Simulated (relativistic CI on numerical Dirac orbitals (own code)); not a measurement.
## Calculated levels, Bh15+

Computed by Dirac-Coulomb-Breit CI, orbitals from a KLI potential per configuration, model QED, unscaled Slater integrals (own radial code, finite nucleus).

Configurations in the expansion (outside the closed core [Xe] 4f14 5d10 6p6): 5f⁶6s², 5f⁸, 5f⁷6s, 5f⁵6s²7s, 5f⁴6s²7s², 5f⁵6s²8s, 5f⁶7s². Levels of other configurations are missing.

The lowest level is 5f⁶6s² ⁵D0, with 43 % of that term; Hund's rules for 5f⁶6s² give ⁷F with J = 0, of which the calculation keeps J, while another term leads.

```tsv
No.	Configuration	Term	J	E (eV)	%	Lifetime (s)	jj configuration (%)
1	5f⁶6s²	⁵D	0	0.0000	43		5f5/2^6 (91)
2	5f⁶6s²	⁵D	1	3.0977	49	1.36e-03	5f5/2^5 5f7/2 (90)
3	5f⁶6s²	⁷F	2	5.1388	53	3.51e-03	5f5/2^5 5f7/2 (47)
4	5f⁶6s²	⁷F	3	6.3799	52	1.52e-02	5f5/2^5 5f7/2 (45)
5	5f⁶6s²	³H	6	6.6276	19		5f5/2^5 5f7/2 (88)
6	5f⁶6s²	⁷F	4	7.2396	46	5.21e-02	5f5/2^5 5f7/2 (43)
7	5f⁶6s²	⁷F	0	7.5991	61	3.08e-04	5f5/2^4 5f7/2^2 (80)
8	5f⁶6s²	⁷F	5	7.6474	34	9.13e-02	5f5/2^5 5f7/2 (47)
9	5f⁶6s²	⁷F	6	9.3698	27	1.64e-03	5f5/2^4 5f7/2^2 (79)
10	5f⁶6s²	³F	2	9.4013	28	5.48e-04	5f5/2^4 5f7/2^2 (53)
11	5f⁶6s²	⁷F	1	9.7899	39	5.02e-04	5f5/2^4 5f7/2^2 (62)
12	5f⁶6s²	³G	3	9.9866	26	8.77e-04	5f5/2^5 5f7/2 (43)
13	5f⁶6s²	⁷F	4	10.6707	26	1.18e-03	5f5/2^5 5f7/2 (40)
14	5f⁶6s²	⁷F	5	10.8274	27	1.15e-03	5f5/2^4 5f7/2^2 (46)
15	5f⁶6s²	⁵L	7	10.9098	38	1.43e-03	5f5/2^4 5f7/2^2 (95)
16	5f⁶6s²	⁵D	2	11.3354	41	1.01e-03	5f5/2^4 5f7/2^2 (75)
17	5f⁶6s²	³H	5	11.9454	17	1.27e-03	5f5/2^4 5f7/2^2 (78)
18	5f⁶6s²	³M	10	12.0956	34		5f5/2^4 5f7/2^2 (93)
19	5f⁶6s²	⁵D	3	12.1146	20	4.15e-03	5f5/2^4 5f7/2^2 (77)
20	5f⁶6s²	⁵L	8	12.1427	34	3.98e-02	5f5/2^4 5f7/2^2 (83)
21	5f⁶6s²	⁵H	4	12.2489	28	3.14e-03	5f5/2^4 5f7/2^2 (74)
22	5f⁶6s²	⁵L	6	12.3967	20	1.57e-03	5f5/2^4 5f7/2^2 (52)
23	5f⁶6s²	⁵G	2	12.4910	33	5.44e-04	5f5/2^4 5f7/2^2 (77)
24	5f⁶6s²	⁵L	9	12.9122	36	1.06e-01	5f5/2^4 5f7/2^2 (76)
25	5f⁶6s²	⁵H	4	13.1359	22	2.67e-03	5f5/2^4 5f7/2^2 (88)
26	5f⁶6s²	⁵D	3	13.1724	19	5.03e-04	5f5/2^4 5f7/2^2 (73)
27	5f⁶6s²	⁵I	5	13.3311	25	1.80e-03	5f5/2^4 5f7/2^2 (86)
28	5f⁶6s²	⁵K	6	13.4651	27	1.03e-03	5f5/2^4 5f7/2^2 (80)
29	5f⁶6s²	⁵I	7	13.5597	23	3.34e-03	5f5/2^4 5f7/2^2 (62)
30	5f⁶6s²	⁵D	0	13.7088	66	4.94e-04	5f5/2^3 5f7/2^3 (52)
31	5f⁶6s²	⁵I	6	13.9885	21	1.27e-02	5f5/2^4 5f7/2^2 (87)
32	5f⁶6s²	³G	4	13.9936	21	7.60e-04	5f5/2^4 5f7/2^2 (66)
33	5f⁶6s²	⁵K	8	14.0815	26	9.63e-03	5f5/2^4 5f7/2^2 (82)
34	5f⁶6s²	⁵G	3	14.2101	31	3.95e-04	5f5/2^3 5f7/2^3 (63)
35	5f⁶6s²	⁵K	5	14.2835	30	8.14e-04	5f5/2^4 5f7/2^2 (45)
36	5f⁶6s²	⁵F	1	14.4743	38	2.32e-04	5f5/2^3 5f7/2^3 (64)
37	5f⁶6s²	⁵K	7	14.6096	23	4.33e-03	5f5/2^4 5f7/2^2 (63)
38	5f⁶6s²	⁵G	2	14.7592	46	1.26e-03	5f5/2^4 5f7/2^2 (66)
39	5f⁶6s²	³H	6	14.8179	23	5.89e-04	5f5/2^4 5f7/2^2 (52)
40	5f⁶6s²	³F	4	14.9431	28	4.31e-04	5f5/2^4 5f7/2^2 (52)
41	5f⁶6s²	⁵I	8	15.1501	37	3.94e-03	5f5/2^3 5f7/2^3 (55)
42	5f⁶6s²	⁵G	2	15.2570	25	4.11e-04	5f5/2^3 5f7/2^3 (56)
43	5f⁶6s²	⁵H	3	15.3687	23	1.01e-03	5f5/2^4 5f7/2^2 (55)
44	5f⁶6s²	³H	5	15.7277	35	6.65e-04	5f5/2^3 5f7/2^3 (50)
45	5f⁶6s²	³O	10	15.7813	41	1.26e-03	5f5/2^3 5f7/2^3 (91)
```

Energies count from the lowest computed level; lifetimes are radiative, by E1, M1, E2, M2 decay to levels of this space only; some are left blank where a channel outside the calculation adds to the decay or the decay crosses a small, uncertain gap. Filled j subshells are mostly left out of the jj labels.

The mean weight of the leading LS term, summed over parents, in these 45 levels is 32 %, and that of the leading jj configuration (from the same eigenvectors) 67 %, so jj coupling describes them better and the LS labels are nominal.

At this charge energies of transitions that change n are usually good to better than 1 %, and those within a shell (Δn = 0) to a few per cent. Terms inside the open d or f shell come out 10 to 20 % too wide with unscaled integrals. Levels and lines within the n = 5 or 6 shells can be off by up to 10 % or somewhat more, and those that change n by about 2 %, since core polarisation is missing.

LS names give the leading component of a level, which can be under half, so a name can repeat, a term be missing and a line seem to break the LS rules.

The calculation behind this took 1.7 s of wall time on one thread (processor not recorded).
